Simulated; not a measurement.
Species: Pu II. Configuration: [Rn] 5f6 7f1 (not the ground configuration). Calculated with a radial shooting solver on a logarithmic mesh with Libxc functionals: scalar-relativistic Kohn-Sham, SCAN, spin-unpolarised, spherical densities, finite nucleus; meta-GGA in the generalised Kohn-Sham scheme; Fermi nuclear charge, rms radius 5.8948 fm.

Normalised radial functions P(r) = r R(r), r in bohr:

r	5s
0.001105	0.1687
0.001583	0.2070
0.002269	0.2468
0.003279	0.2822
0.0047	0.2995
0.006736	0.2804
0.009733	0.1976
0.01395	0.0349
0.01999	-0.1953
0.02889	-0.4079
0.04141	-0.4092
0.05935	-0.0488
0.08575	0.5022
0.1229	0.5390
0.1762	-0.2915
0.2545	-0.8944
0.3648	0.0499
0.5229	1.3774
0.7556	1.2787
1.083	0.4471
1.552	0.0605
2.243	0.0024
3.215	0.0000
4.608	0.0000
6.657	0.0000
9.542	0.0000
13.68	0.0000
19.76	0.0000
28.32	0.0000
40.6	0.0000

5s: eigenvalue -351.98 eV, 4 radial nodes at r = 0.0148, 0.0613, 0.159, 0.361 bohr, <r> = 0.640 bohr, 90 % of the charge inside 0.902 bohr.

Time and hardware: the calculation behind this took 0.18 s (wall time) on one thread (processor not recorded).
